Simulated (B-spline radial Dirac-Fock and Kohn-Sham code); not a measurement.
Relativistic shifts of the levels of Rn⁶⁴⁺

System: Rn⁶⁴⁺, configuration [Ar] 3d4.

Both columns are ΔSCF binding energies of the configuration average from a radial atomic solver: non-relativistic Hartree-Fock with a point nucleus, and Dirac-Fock with a finite nucleus and the Coulomb interaction alone, averaged over the two j levels with weights 2j+1.

```csv
shell,Hartree-Fock (eV),Dirac-Fock (eV),shift (eV),shift (%)
1s,92500.5,103787.3,+11286.86,+12.20
2s,19623.8,22800.9,+3177.13,+16.19
2p,19107.6,20255.8,+1148.19,+6.01
3s,7725.2,8659.7,+934.55,+12.10
3p,7494.9,7899.8,+404.84,+5.40
3d,7151.6,7200.9,+49.29,+0.69
```

Relativity binds 1s, 2s, 2p, 3s, 3p, 3d more strongly, among those listed most of all 2s in relative terms.

Values without a named source are computed, but for edge energies of neutral atoms, which are taken from tables.
